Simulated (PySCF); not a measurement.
Calculation: PBE0-D4/def2-TZVP // PBE0-D4/def2-SVP (PySCF). Gas-phase values, no solvent. One relaxed conformer stands for a flexible species; it need not be the lowest. Excitations are Tamm–Dancoff values on a coarser integration grid. The basis has no diffuse functions, so Rydberg states are missing or too high.

Reference species: [In(F)3(pyridine)] (neutral, multiplicity 1).

The T1 excitation (TDA) comes out as 4.30 eV and the HOMO–LUMO gap is 6.56 eV.

Changed species: [In(F)3(CH3CN)] (adduct with CH3CN; the reference has adduct with pyridine).

Task: Predict the effect on the T1 excitation (TDA) and HOMO–LUMO gap.

Result: the T1 excitation (TDA) rises by 1.77 eV, to 6.07 eV; the HOMO–LUMO gap rises by 1.74 eV, to 8.30 eV.
